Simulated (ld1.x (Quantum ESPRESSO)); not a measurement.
**plutonium (Pu): PAW pseudisation with LDA (PZ), scalar-relativistic reference atom.**

| Quantity | Value |
| --- | --- |
| Element | Pu |
| Generator | ld1.x (Quantum ESPRESSO) 7.5 |
| Type | PAW |
| Functional | LDA (PZ) |
| Relativity | scalar-relativistic |
| Frozen core | [Xe] 4f14 5d10 |
| Valence charge | 16 |
| Reference configuration | 5f6 6s2 6p6 6d0 7s2 7p0 |
| Partial waves | 6s (bound): rcut 1.80, rcutus 2.00 bohr; 7s (bound): rcut 1.80, rcutus 2.00 bohr; 6p (bound): rcut 2.45, rcutus 3.30 bohr; 7p (bound, empty): rcut 2.45, rcutus 3.30 bohr; 6d (bound, empty): rcut 2.80, rcutus 3.30 bohr; 6d channel at 0.4 Ry: rcut 2.80, rcutus 3.30 bohr; 5f (bound): rcut 1.15, rcutus 1.55 bohr; 5f channel at 5.15 Ry: rcut 1.15, rcutus 1.55 bohr |
| Local potential | all-electron potential smoothed inside 1.25 bohr (lloc = -1) |
| Core correction | Bessel-smoothed model core inside 0.85 bohr |
| Augmentation charge | GAUSS, radius 1.05 bohr |

All-electron outer shells of the reference configuration (LDA (PZ), scalar-relativistic, ld1.x):

| shell | level (eV) | outermost node (bohr) | outermost maximum (bohr) |
| --- | --- | --- | --- |
| 5p | -222.98 | 0.39 | 0.67 |
| 5d | -106.01 | 0.41 | 0.76 |
| 6s | -49.25 | 0.75 | 1.29 |
| 6p | -22.54 | 0.85 | 1.56 |
| 7s | -4.04 | 1.69 | 3.43 |
| 5f | -2.13 | 0.42 | 0.99 |
| 6d | -1.49 | 1.03 | 2.48 |
| 7p | -1.03 | 2.18 | 5.11 |

(1) Does the potential have ghost states?

(2) Is the overlap operator S = 1 + Σ q|β⟩⟨β| positive definite (Bessel basis up to 400 Ry)?

Answers

(1) Ghost state, extra bound levels that the all-electron valence spectrum of the same l lacks: s at -457.3 eV (p, f not tested). A true bound ghost makes a file unfit for plane-wave use.

(2) No: its lowest eigenvalue is -0.851, in the p channel, so the generalised eigenproblem breaks down once the basis is large enough.

Test run stopped at test 1 of 9 (negative rho).

Its overlap operator is not positive definite in a basis up to 400 Ry (lowest eigenvalue p -0.85, f -0.33), so the file is unfit for use: the generalised eigenproblem breaks down once the basis is large enough, and its test numbers describe a broken file.

Time and hardware: the run behind this took 3.2 s (wall time) on one thread (processor not recorded).
